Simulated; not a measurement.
Reactions of C2H9BSi (`BCC[SiH3]`).

Gas-phase electronic energies from the program, PBE0-D4/def2-TZVP geometries. CBS: MP2 limit from def2 TZ/QZ plus the TZ coupled-cluster correction, frozen cores. This one scheme is used for every species, atoms too. Functionals use def2-TZVPP. B3LYP here is the variant with VWN-RPA as its local correlation; programs differ in this. Open shells (•) are unrestricted, without spin–orbit coupling. Spin–orbit coupling would lower the free atoms: a little for B, C, Si. For Br, Ga outer-core shells are correlated without core-valence functions, so the limit isn't a true one: a few kJ/mol of doubt a bond, and 10 to 20 or more in all where bonds break to atoms. Scalar relativity is left out up to krypton. One conformer a species, not always the lowest.

| reaction | PBE-D4 (eV) | B3LYP-D4 (eV) | ωB97M-V (eV) |
| --- | --- | --- | --- |
| `BCC[SiH3]` → B• + 2 C• + 9 H• + Si• | 47.50 | 47.39 | 47.42 |
| `BCC[SiH3]` + `OCF` → `BOCF` + `CC[SiH3]` | -1.37 | -1.47 | -1.43 |
| `BCC[SiH3]` + `CCBr` → `BCCBr` + `CC[SiH3]` | 0.00 | -0.04 | -0.03 |
| `BCC[SiH3]` + `C=C=N` → `BCN=C=C` + `C[SiH3]` | 0.05 | 0.00 | 0.07 |
| `BCC[SiH3]` + `SS` → `[SiH3]CCSS` + BH₃ | 0.38 | 0.32 | 0.37 |
| `BCC[SiH3]` + `BC` → `BCBC` + `C[SiH3]` | -0.91 | -0.88 | -0.89 |
| `BCC[SiH3]` + `[SiH3][GaH][SH]` → `B[S][GaH][SiH3]` + `CC[SiH3]` | -0.91 | -0.91 | -0.87 |
| `BCC[SiH3]` + `BO` → `BOC[SiH3]` + `BC` | 0.47 | 0.41 | 0.48 |
| `BCC[SiH3]` + `BCS` → `BCSC[SiH3]` + `BC` | -0.15 | -0.17 | -0.14 |
| `BCC[SiH3]` + `CC(Cl)CCl` → `BCC[SiH2]Cl` + `CCCCl` | -1.52 | -1.59 | -1.61 |

(1) Give the CCSD(T)/CBS values in the same order. (Best estimate.)

Largest T1 diagnostic: 0.015, for `C=C=N`.

Answers

(1) Computed: 47.20, -1.41, -0.02, 0.09, 0.35, -0.85, -0.88, 0.53, -0.13, -1.58 eV.

Wall times of runs on species here (4 to 14 atoms): PBE-D4/def2-TZVPP single point (23 runs), 0.6 to 5.5 s each on 2 to 4 threads; PBE0-D4/def2-TZVP vibrational analysis (19 runs), 3.5 s to 8.7 min each on 2 to 4 threads, plus one NVIDIA H100 GPU for one of the runs. They ran on various AMD EPYC, Arm Neoverse and Intel Xeon processors (where recorded). Some hosts and some GPUs were shared, and the program was a development build.
